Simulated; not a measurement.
Reaction (ligand exchange at the Sn–C bond): `O[CH2][SnH2][OH]` + NH₃ → `[NH2][SnH2][OH]` + CH₃OH

Isolated molecules relaxed with PBE0-D4/def2-TZVP; ΔE leaves out vibrations. CCSD(T)/CBS is the MP2 limit (def2-TZVPP, def2-QZVPP) plus CCSD(T) − MP2 in def2-TZVPP, frozen cores. This one scheme is used for every species. Functionals use def2-TZVPP. def2 core potentials past Kr. For Sn outer-core shells are correlated without core-valence functions, which leaves a few kJ/mol of doubt a bond. Each species was taken in one conformer, which may not be the lowest.

Question: Is it downhill or uphill in electronic energy at CCSD(T)/CBS, and by how much? (An estimate is asked.)

Answer: the program gave: Downhill: ΔE = -24.4 kJ/mol.

Question: What do these levels give: PBE-D4, PBE, SCS-MP2/def2-TZVPP, CCSD/def2-TZVPP, SCS-MP2/def2-QZVPP, CCSD/CBS(def2)? (An estimate is asked.)

Answer: Computed: PBE-D4 -20.7, PBE -22.3, SCS-MP2/def2-TZVPP -27.2, CCSD/def2-TZVPP -24.6, SCS-MP2/def2-QZVPP -27.7, CCSD/CBS(def2) -25.0 kJ/mol.

Largest T1 diagnostic among the species: 0.013.

In def2-TZVPP, CCSD(T) changes the Hartree–Fock value by +10.9 kJ/mol (the triples alone add +0.6 kJ/mol) and MP2 changes it by +10.3 kJ/mol.

Wall-clock times of runs on species here (4 to 10 atoms): PBE-D4/def2-TZVPP single point (4 runs), 1.1 to 2.4 s each on 2 to 4 threads; CCSD(T)/def2-QZVPP single point (2 runs), 10 to 87 s each on 2 threads. They ran on various AMD EPYC and Arm Neoverse processors (where recorded). Some hosts were shared, and the program was a development build.
